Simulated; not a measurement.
Gas-phase electronic energies from the program, PBE0-D4/def2-TZVP geometries. CBS: MP2 limit from def2 TZ/QZ plus the TZ coupled-cluster correction, frozen cores. DFT in def2-TZVPP. Each species was taken in one conformer, which may not be the lowest.

Reaction (formal exchange of groups at a B–C bond): `B/C=C(/O)OC` + `C[SiH](N)Cl` → `BC[SiH](N)Cl` + `C=C(O)OC`

`B/C=C(/O)OC`:

```xyz
13

B    -0.406   -2.054   -1.215
C    -0.476   -1.521    0.187
C    -0.259   -0.222    0.511
O    -0.212    0.166    1.792
O    -0.102    0.728   -0.412
C     0.647    1.886   -0.094
H    -0.128   -1.342   -2.137
H    -0.623   -3.214   -1.426
H    -0.695   -2.150    1.044
H    -0.265    1.124    1.868
H     0.831    2.390   -1.040
H     0.087    2.578    0.549
H     1.601    1.631    0.374
```

`C[SiH](N)Cl`:

Z-matrix (Å, degrees):
```
C
Si 1 1.853
H 1 1.092 2 110.6
H 1 1.092 2 110.4 3 120.5
H 1 1.093 2 110.6 3 -119.3
N 2 1.706 1 110.0 3 179.0
Cl 2 2.081 1 106.9 3 55.1
H 2 1.480 1 113.9 3 -60.4
H 6 1.008 2 119.7 1 169.1
H 6 1.008 2 120.0 1 -47.8
```

`BC[SiH](N)Cl`:

```xyz
12

B     1.340   -0.638    1.458
C     0.422    0.431    0.836
Si   -0.539   -0.321   -0.580
N    -1.410    0.901   -1.385
Cl    0.815   -1.328   -1.794
H     0.888   -1.448    2.217
H     2.499   -0.705    1.172
H     0.953    1.294    0.420
H    -0.376    0.767    1.507
H    -1.508   -1.349   -0.143
H    -2.131    0.644   -2.041
H    -0.952    1.752   -1.668
```

`C=C(O)OC`:

Cartesian coordinates in Å:
```
C 1.253 0.769 -0.036
C -0.074 0.854 -0.107
O -0.716 2.022 -0.279
O -0.964 -0.153 -0.025
C -0.447 -1.452 0.156
H 1.840 1.671 -0.120
H 1.756 -0.174 0.102
H -1.661 1.834 -0.299
H -1.305 -2.120 0.199
H 0.119 -1.518 1.090
H 0.200 -1.734 -0.680
```

Is it downhill or uphill in electronic energy at CCSD(T)/CBS, and by how much? (Best estimate.)

The program gave: Uphill: ΔE = +2.9 kcal/mol.

What do these levels give: PBE0-D4, ωB97M-V, HF/def2-TZVPP, SCS-MP2/def2-TZVPP, CCSD(T)/def2-TZVPP, HF/def2-QZVPP? (An estimate is asked.)

The program gave: PBE0-D4 4.8, ωB97M-V 3.7, HF/def2-TZVPP 3.8, SCS-MP2/def2-TZVPP 3.3, CCSD(T)/def2-TZVPP 3.4, HF/def2-QZVPP 3.7 kcal/mol.

Largest T1 diagnostic among the species: 0.013.

From PBE to PBE0 (25 % exact exchange), in def2-TZVPP and without D4, ΔE moves by −1.3 kcal/mol.

Wall-clock times of runs on species here (10 to 13 atoms): PBE0-D4/def2-TZVPP single point (4 runs), 1.9 to 3.4 s each on 2 to 4 threads; B97M-V/def2-TZVPP single point, 8 s on 2 threads; wB97M-V/def2-TZVPP single point (4 runs), 7.5 to 13 s each on 2 to 4 threads; PBE0-D4/def2-TZVP relaxation (4 runs), 15 to 78 s each on 2 to 4 threads, plus one NVIDIA H100 GPU for one of the runs; PBE0-D4/def2-TZVP vibrational analysis, 95 s on one NVIDIA H100 GPU, with 2 threads; CCSD(T)/def2-TZVPP single point (4 runs), 6 s to 5.2 min each on 2 to 4 threads, plus one NVIDIA H100 GPU for one of the runs. They ran on various AMD EPYC and Arm Neoverse processors. The hosts and some GPUs were shared, so the times are rough. The program was a development build.
